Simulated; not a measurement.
Values are calculated unless marked as measured or tabulated.
Cm I, configuration [Rn] 5f7 6d1 7s2 (the NIST ground configuration).

Level of theory: scalar-relativistic Kohn-Sham, r2SCAN, spin-polarised, spherical densities, finite nucleus; open shells are filled with parallel spins first (spin-orbit coupling, left out, can overturn this in heavy ions); meta-GGA in the generalised Kohn-Sham scheme; Fermi nuclear charge, rms radius 5.8153 fm (a radial shooting solver on a logarithmic mesh with Libxc functionals).

Energy parts (eV):
| part | energy |
|---|---|
| total | -849084.15 |
| kinetic | 1016107.73 |
| electron-nucleus | -2165142.86 |
| Hartree | 313838.14 |
| exchange-correlation | -13887.16 |

Orbitals (lengths in bohr, moments of r in powers of bohr; r(90%) holds 90 % of the orbital's charge):
| orbital | occ. | eigenvalue (eV) | <r> | <1/r> | r(90%) | <r^2> |
|---|---|---|---|---|---|---|
| 1s up | 1 | -128842.7 | 0.01280 | 132.6 | 0.0238 | 0.0002317 |
| 1s down | 1 | -128842.7 | 0.01280 | 132.6 | 0.0238 | 0.0002317 |
| 2s up | 1 | -24532.48 | 0.05370 | 31.31 | 0.0841 | 0.003440 |
| 2s down | 1 | -24532.47 | 0.05370 | 31.31 | 0.0841 | 0.003440 |
| 2p up | 3 | -20072.09 | 0.05065 | 25.51 | 0.0830 | 0.003149 |
| 2p down | 3 | -20072.07 | 0.05065 | 25.51 | 0.0830 | 0.003149 |
| 3s up | 1 | -6297.759 | 0.1386 | 11.51 | 0.204 | 0.02202 |
| 3s down | 1 | -6296.567 | 0.1386 | 11.51 | 0.204 | 0.02202 |
| 3p up | 3 | -5068.069 | 0.1438 | 9.888 | 0.215 | 0.02403 |
| 3p down | 3 | -5066.814 | 0.1438 | 9.889 | 0.215 | 0.02403 |
| 3d up | 5 | -4065.424 | 0.1312 | 9.115 | 0.203 | 0.02011 |
| 3d down | 5 | -4064.462 | 0.1312 | 9.116 | 0.203 | 0.02011 |
| 4s up | 1 | -1655.788 | 0.2987 | 5.030 | 0.427 | 0.1006 |
| 4s down | 1 | -1655.226 | 0.2988 | 5.027 | 0.427 | 0.1007 |
| 4p up | 3 | -1253.381 | 0.3233 | 4.383 | 0.466 | 0.1186 |
| 4p down | 3 | -1253.027 | 0.3234 | 4.381 | 0.466 | 0.1187 |
| 4d up | 5 | -870.0149 | 0.3349 | 3.955 | 0.494 | 0.1289 |
| 4d down | 5 | -869.5651 | 0.3349 | 3.953 | 0.494 | 0.1289 |
| 4f up | 7 | -473.4960 | 0.3276 | 3.612 | 0.505 | 0.1251 |
| 4f down | 7 | -472.5094 | 0.3276 | 3.611 | 0.504 | 0.1250 |
| 5s up | 1 | -379.3396 | 0.6166 | 2.283 | 0.869 | 0.4246 |
| 5s down | 1 | -375.9516 | 0.6139 | 2.297 | 0.865 | 0.4210 |
| 5p up | 3 | -253.4724 | 0.6950 | 1.961 | 0.987 | 0.5416 |
| 5p down | 3 | -248.7480 | 0.6915 | 1.975 | 0.982 | 0.5365 |
| 5d up | 5 | -125.3604 | 0.8066 | 1.644 | 1.17 | 0.7382 |
| 5d down | 5 | -119.5767 | 0.8033 | 1.655 | 1.17 | 0.7334 |
| 5f up | 7 | -8.6983 | 1.209 | 1.102 | 1.93 | 1.794 |
| 5f down | 0 | -3.0568 | 1.286 | 1.066 | 2.11 | 2.120 |
| 6s up | 1 | -58.8761 | 1.344 | 0.9872 | 1.91 | 2.019 |
| 6s down | 1 | -54.0467 | 1.367 | 0.9663 | 1.95 | 2.092 |
| 6p up | 3 | -28.0454 | 1.669 | 0.7765 | 2.41 | 3.140 |
| 6p down | 3 | -24.5652 | 1.710 | 0.7541 | 2.48 | 3.305 |
| 6d up | 1 | -2.5188 | 3.013 | 0.4351 | 4.83 | 10.98 |
| 6d down | 0 | -0.8788 | 3.576 | 0.3731 | 5.92 | 15.75 |
| 7s up | 1 | -4.9319 | 3.750 | 0.3335 | 5.49 | 15.89 |
| 7s down | 1 | -4.0071 | 4.123 | 0.3017 | 6.09 | 19.28 |

The highest occupied level is 6d up at -2.519 eV. The configuration is held as typed, so some empty levels lie below it. The density falls to 0.001 e/bohr^3 at r = 5.24 bohr. For comparison, the ionisation energy in NIST's Atomic Spectra Database is 5.992 eV (measured). In exact Kohn-Sham theory the highest level is minus the ionisation energy, but local and semilocal functionals leave it too shallow, through self-interaction and a potential that decays too fast; potentials with the right tail come closer. Spin moment in Bohr magnetons: 8. The electron density at the nucleus is 9.647e+06 e/bohr^3 (large components only).

Run time: the run behind this needed 0.35 s of wall time on one thread (processor not recorded).
